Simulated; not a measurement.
Consider the redistribution: `N=C[Si](N)(O)F` + `NBO` → `N[Si](O)(O)F` + `N=CBN`.

Isolated molecules relaxed with PBE0-D4/def2-TZVP; ΔE leaves out vibrations. CBS: MP2 limit from def2 TZ/QZ plus the TZ coupled-cluster correction, frozen cores. This one scheme is used for every species. DFT in def2-TZVPP. B3LYP here is the variant with VWN-RPA as its local correlation; programs differ in this. HSE06 is defined as in plane-wave codes. One conformer a species, not always the lowest.

```json
{"level": "LDA (SPW92)", "ΔE (kJ/mol)": "8.5", "difference from CCSD(T)/CBS": "14.5"}
{"level": "PBE-D4", "ΔE (kJ/mol)": "4.4", "difference from CCSD(T)/CBS": "10.4"}
{"level": "revPBE-D4", "ΔE (kJ/mol)": "3.1", "difference from CCSD(T)/CBS": "9.1"}
{"level": "BLYP-D4", "ΔE (kJ/mol)": "1.4", "difference from CCSD(T)/CBS": "7.4"}
{"level": "r2SCAN-D4", "ΔE (kJ/mol)": "-2.5", "difference from CCSD(T)/CBS": "3.5"}
{"level": "B97M-V", "ΔE (kJ/mol)": "-5.2", "difference from CCSD(T)/CBS": "0.8"}
{"level": "PBE0-D4", "ΔE (kJ/mol)": "0.9", "difference from CCSD(T)/CBS": "6.9"}
{"level": "B3LYP-D4", "ΔE (kJ/mol)": "-1.1", "difference from CCSD(T)/CBS": "4.9"}
{"level": "r2SCANh-D4", "ΔE (kJ/mol)": "-3.0", "difference from CCSD(T)/CBS": "3.0"}
{"level": "r2SCAN0-D4", "ΔE (kJ/mol)": "-3.8", "difference from CCSD(T)/CBS": "2.2"}
{"level": "HSE06-D4", "ΔE (kJ/mol)": "0.8", "difference from CCSD(T)/CBS": "6.8"}
{"level": "BHLYP-D4", "ΔE (kJ/mol)": "-4.5", "difference from CCSD(T)/CBS": "1.5"}
{"level": "CAM-B3LYP-D4", "ΔE (kJ/mol)": "-0.9", "difference from CCSD(T)/CBS": "5.1"}
{"level": "ωB97X-V", "ΔE (kJ/mol)": "-0.8", "difference from CCSD(T)/CBS": "5.2"}
{"level": "ωB97M-V", "ΔE (kJ/mol)": "-0.8", "difference from CCSD(T)/CBS": "5.2"}
{"level": "B2PLYP", "ΔE (kJ/mol)": "-4.4", "difference from CCSD(T)/CBS": "1.6"}
{"level": "PBE-QIDH", "ΔE (kJ/mol)": "-3.1", "difference from CCSD(T)/CBS": "2.9"}
{"level": "PBE", "ΔE (kJ/mol)": "2.9", "difference from CCSD(T)/CBS": "8.9"}
{"level": "revPBE", "ΔE (kJ/mol)": "1.0", "difference from CCSD(T)/CBS": "7.0"}
{"level": "BLYP", "ΔE (kJ/mol)": "-1.3", "difference from CCSD(T)/CBS": "4.7"}
{"level": "r2SCAN", "ΔE (kJ/mol)": "-2.9", "difference from CCSD(T)/CBS": "3.1"}
{"level": "PBE0", "ΔE (kJ/mol)": "-0.5", "difference from CCSD(T)/CBS": "5.5"}
{"level": "B3LYP", "ΔE (kJ/mol)": "-3.4", "difference from CCSD(T)/CBS": "2.6"}
{"level": "r2SCANh", "ΔE (kJ/mol)": "-3.6", "difference from CCSD(T)/CBS": "2.4"}
{"level": "HSE06", "ΔE (kJ/mol)": "-0.5", "difference from CCSD(T)/CBS": "5.5"}
{"level": "BHLYP", "ΔE (kJ/mol)": "-6.6", "difference from CCSD(T)/CBS": "-0.6"}
{"level": "LC-ωPBE", "ΔE (kJ/mol)": "1.2", "difference from CCSD(T)/CBS": "7.2"}
{"level": "RPA@PBE/def2-TZVPP", "ΔE (kJ/mol)": "-6.4", "difference from CCSD(T)/CBS": "-0.4"}
{"level": "HF/def2-SVP", "ΔE (kJ/mol)": "10.9", "difference from CCSD(T)/CBS": "16.9"}
{"level": "MP2/def2-SVP", "ΔE (kJ/mol)": "18.5", "difference from CCSD(T)/CBS": "24.5"}
{"level": "CCSD/def2-SVP", "ΔE (kJ/mol)": "16.1", "difference from CCSD(T)/CBS": "22.1"}
{"level": "CCSD(T)/def2-SVP", "ΔE (kJ/mol)": "17.6", "difference from CCSD(T)/CBS": "23.6"}
{"level": "HF/def2-TZVPP", "ΔE (kJ/mol)": "-12.0", "difference from CCSD(T)/CBS": "-6.0"}
{"level": "MP2/def2-TZVPP", "ΔE (kJ/mol)": "-4.8", "difference from CCSD(T)/CBS": "1.2"}
{"level": "SCS-MP2/def2-TZVPP", "ΔE (kJ/mol)": "-6.4", "difference from CCSD(T)/CBS": "-0.4"}
{"level": "CCSD/def2-TZVPP", "ΔE (kJ/mol)": "-6.9", "difference from CCSD(T)/CBS": "-0.9"}
{"level": "CCSD(T)/def2-TZVPP", "ΔE (kJ/mol)": "-5.4", "difference from CCSD(T)/CBS": "0.6"}
{"level": "HF/def2-QZVPP", "ΔE (kJ/mol)": "-12.7", "difference from CCSD(T)/CBS": "-6.7"}
{"level": "MP2/def2-QZVPP", "ΔE (kJ/mol)": "-5.4", "difference from CCSD(T)/CBS": "0.6"}
{"level": "MP2/CBS(def2)", "ΔE (kJ/mol)": "-5.4", "difference from CCSD(T)/CBS": "0.6"}
{"level": "CCSD(T)/CBS", "ΔE (kJ/mol)": "-6.0", "difference from CCSD(T)/CBS": "0"}
```

Largest T1 diagnostic among the species: 0.013.

From BLYP to BHLYP (50 % exact exchange), in def2-TZVPP and without D4, ΔE moves by −5.4 kJ/mol. In def2-TZVPP, CCSD(T) changes the Hartree–Fock value by +6.5 kJ/mol (the triples alone add +1.4 kJ/mol) and MP2 changes it by +7.2 kJ/mol. At CCSD(T), def2-SVP lies +23.6 kJ/mol from the extrapolated value and def2-TZVPP +0.6 kJ/mol.

CCSD(T)/CBS has its own doubt, a few kJ/mol and more with outer-core shells, so smaller differences from it don't rank the levels.

Wall times of runs on species here (7 to 11 atoms): BLYP-D4/def2-TZVPP single point (4 runs), 0.85 to 2.5 s each; PBE0-D4/def2-TZVPP single point (4 runs), 1.1 to 3.4 s each; B3LYP-D4/def2-TZVPP single point (4 runs), 1.6 to 5.5 s each; r2SCAN-D4/def2-TZVPP single point (4 runs), 1.7 to 5.5 s each; wB97M-V/def2-TZVPP single point (4 runs), 3.6 to 13 s each; PBE0-D4/def2-TZVP vibrational analysis (4 runs), 61 s to 2.9 min each. They ran on 2 to 4 threads of Arm Neoverse V1 or Intel Xeon 6975P-C (where recorded). Some hosts were shared, so the times are rough. The program was a development build.
